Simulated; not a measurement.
Reactions of `C[O][Ga]([OH])[O]C`.

Calculated with an electronic-structure code (gas phase, PBE0-D4/def2-TZVP geometries, no zero-point term in ΔE). CCSD(T)/CBS adds triple-zeta CCSD(T) − MP2 to the extrapolated MP2 energy (def2 sets, frozen cores). This one scheme is used for every species. def2 core potentials past Kr. For Br, Ga, Ge, In outer-core shells are correlated without core-valence functions, which leaves a few kJ/mol of doubt a bond. Scalar relativity is left out up to krypton. One conformer a species, not always the lowest.

```csv
reaction,HF/CBS(def2) (eV)
`C[O][Ga]([OH])[O]C` + `C#CCOC=O` → `C[O][GaH][OH]` + `C#CCOC(=O)OC`,0.26
`C[O][Ga]([OH])[O]C` + `[CH3][Ge]([OH])([F])[Cl]` → `C[O][Ga]([OH])[F]` + `C[O][Ge]([CH3])([OH])[Cl]`,-0.02
`C[O][Ga]([OH])[O]C` + `F[SiH](F)F` → `C[O][GaH][O]C` + `O[Si](F)(F)F`,-0.73
`C[O][Ga]([OH])[O]C` + `NB(Br)Br` → `C[O][Ga]([NH2])[OH]` + `COB(Br)Br`,0.10
`C[O][Ga]([OH])[O]C` + `N[SiH2]CF` → `C[O][Ga]([NH2])[OH]` + `CO[SiH2]CF`,-0.32
`C[O][Ga]([OH])[O]C` + `N[SiH2]CCl` → `CN[SiH2]CCl` + `C[O][Ga]([OH])[OH]`,-0.16
`C[O][Ga]([OH])[O]C` + `[OH][In]([OH])[OH]` → `C[O][Ga]([OH])[OH]` + `C[O][In]([OH])[OH]`,0.02
`C[O][Ga]([OH])[O]C` + H–F → `C[O][Ga]([OH])[F]` + CH₃OH,-0.47
`C[O][Ga]([OH])[O]C` + `F[B]1[CH2][GeH2]1` → `C[CH]1[GeH2][B]1F` + `C[O][Ga]([OH])[OH]`,-0.49
`C[O][Ga]([OH])[O]C` + `CB(N)Cl` → `C[O][Ga]([OH])[Cl]` + `COB(C)N`,-1.04
```

Q: Give the CCSD(T)/CBS values in the same order. (An estimate is asked.)

A: Computed: 0.35, -0.03, -0.65, 0.03, -0.32, -0.24, 0.02, -0.24, -0.66, -0.90 eV.

Largest T1 diagnostic: 0.017, for `[OH][In]([OH])[OH]`.

Wall times of runs on species here (2 to 14 atoms): PBE0-D4/def2-TZVP relaxation (27 runs), 0.76 s to 1.8 min each on 2 to 4 threads, plus one NVIDIA H100 GPU for 9 of the runs; PBE0-D4/def2-TZVP vibrational analysis (18 runs), 1.2 s to 4.6 min each on 2 to 4 threads, plus one NVIDIA H100 GPU for 2 of the runs. They ran on various AMD EPYC, Arm Neoverse and Intel Xeon processors (where recorded). Some hosts and some GPUs were shared, and the program was a development build.
